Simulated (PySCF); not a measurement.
Members of one series of related molecules.

All values: CAM-B3LYP/def2-SVPD (PySCF) at PBE0-D3(BJ)/def2-SVP geometries, gas phase, one conformer each. Core orbitals are frozen in the response; Δα² is half the sum of the squared differences of the principal polarisabilities.

(1) Rank by HOMO–LUMO gap, highest first.
A. `[SiH2](C(C)=O)OC=C`
B. `C=CO[SiH2]C1CCC1`
C. `C=CO[SiH2]SC`
D. `C=CO[SiH2]C(=O)O`
E. `CB(C)[SiH2]OC=C`
F. `C=CO[SiH2]C(N)=O`

(2) Rank by HOMO energy, lowest first.
A. `C(O[SiH2]SC)=C`
B. `C=CO[SiH2]C(C)=O`
C. `C=CO[SiH2]CC#N`
D. `C=CC[SiH2]OC=C`

(3) Rank by vertical ionisation energy (ΔSCF), highest first.
A. `C=CO[SiH2]C(C)=O`
B. `C=CO[SiH2]C1CCC1`
C. `C=CO[SiH2]C(N)=O`
D. `C=CO[SiH2]B(C)C`

## Answers

(1) B (9.47 eV), F (9.35 eV), C (8.95 eV), D (8.42 eV), A (8.19 eV), E (7.78 eV).

(2) C (-8.71 eV), B (-8.44 eV), A (-8.29 eV), D (-8.16 eV).

(3) C (9.49 eV), A (9.31 eV), B (9.03 eV), D (8.82 eV).

All values together:

```csv
SMILES,formula,μ (D),HOMO (eV),LUMO (eV),α (Å³),Δα (Å³),electrons,α per electron (Å³),ΔSCF removal energy (eV)
C=CO[SiH2]SC,C3H8OSSi,1.88,-8.29,0.66,13.13,5.96,64,0.205,9.06
C=CO[SiH2]OC(C)C,C5H12O2Si,1.16,-8.31,1.23,14.03,4.72,72,0.195,9.19
C=CO[SiH2]C(C)=O,C4H8O2Si,2.15,-8.44,-0.24,12.46,5.75,62,0.201,9.31
C=CO[SiH2]C1CCC1,C6H12OSi,1.05,-8.18,1.29,14.65,4.95,70,0.209,9.03
C=CO[SiH2]CC#N,C4H7NOSi,3.88,-8.71,0.85,11.99,5.74,60,0.200,9.60
C=CO[SiH2]C(=O)O,C3H6O3Si,1.81,-8.32,0.10,11.14,5.42,62,0.180,9.22
C=CO[SiH2]C(N)=O,C3H7NO2Si,3.51,-8.62,0.73,11.67,5.40,62,0.188,9.49
C=CO[SiH2]B(C)C,C4H11BOSi,1.70,-8.07,-0.29,13.93,1.70,62,0.225,8.82
C=CO[SiH2]S[SiH3],C2H8OSSi2,1.44,-8.48,0.61,15.33,6.94,72,0.213,9.28
C=CC[SiH2]OC=C,C5H10OSi,1.04,-8.16,0.94,13.99,5.31,62,0.226,–
```

Conformers: `[CH2:1]=[CH:2][O:3][SiH2:4][S:5][CH3:6]` with C1–C2–O3–Si4 -1°, C2–O3–Si4–S5 180°, O3–Si4–S5–C6 -179°; `[CH2:1]=[CH:2][O:3][SiH2:4][O:5][CH:6]([CH3:7])[CH3:8]` with C1–C2–O3–Si4 -8°, C2–O3–Si4–O5 -175°, O3–Si4–O5–C6 61°, Si4–O5–C6–C7 98°; `[CH2:1]=[CH:2][O:3][SiH2:4][C:5]([CH3:6])=[O:7]` with C1–C2–O3–Si4 -179°, C2–O3–Si4–C5 177°, O3–Si4–C5–C6 -1°; `[CH2:1]=[CH:2][O:3][SiH2:4][CH:5]1[CH2:6][CH2:7][CH2:8]1` with C1–C2–O3–Si4 -1°, C2–O3–Si4–C5 180°, O3–Si4–C5–C6 164°, Si4–C5–C6–C7 -100°, C5–C6–C7–C8 -16°, C6–C7–C8–C5 16°, Si4–C5–C8–C7 99°; `[CH2:1]=[CH:2][O:3][SiH2:4][CH2:5][C:6]#[N:7]` with C1–C2–O3–Si4 -1°, C2–O3–Si4–C5 -179°, O3–Si4–C5–C6 180°; `[CH2:1]=[CH:2][O:3][SiH2:4][C:5](=[O:6])[OH:7]` with C1–C2–O3–Si4 156°, C2–O3–Si4–C5 47°, O3–Si4–C5–O6 -24°, Si4–C5–O7–H 178°; `[CH2:1]=[CH:2][O:3][SiH2:4][C:5]([NH2:6])=[O:7]` with C1–C2–O3–Si4 0°, C2–O3–Si4–C5 -179°, O3–Si4–C5–N6 1°; `[CH2:1]=[CH:2][O:3][SiH2:4][B:5]([CH3:6])[CH3:7]` with C1–C2–O3–Si4 6°, C2–O3–Si4–B5 65°, O3–Si4–B5–C6 15°; `[CH2:1]=[CH:2][O:3][SiH2:4][S:5][SiH3:6]` with C1–C2–O3–Si4 -1°, C2–O3–Si4–S5 -179°, O3–Si4–S5–Si6 -179°; `[CH2:1]=[CH:2][CH2:3][SiH2:4][O:5][CH:6]=[CH2:7]` with C1–C2–C3–Si4 110°, C2–C3–Si4–O5 58°, C3–Si4–O5–C6 -154°, Si4–O5–C6–C7 -163°.

A dash marks a removal energy that wasn't run or isn't settled.

**Question.** By how much does the ΔSCF value exceed −ε(HOMO) over the species that have both?

**Answer.** By 0.75 to 0.90 eV, 0.84 eV on average, over 9 species.

Run times: 10 timed runs behind this (TDDFT CAM-B3LYP/def2-SVPD; inputs of 13 to 20 atoms) needed 76 s to 7.6 min of wall time each (median 3.5 min), on one thread of various Arm Neoverse and Intel Xeon processors. The hosts were shared, so the times are rough.
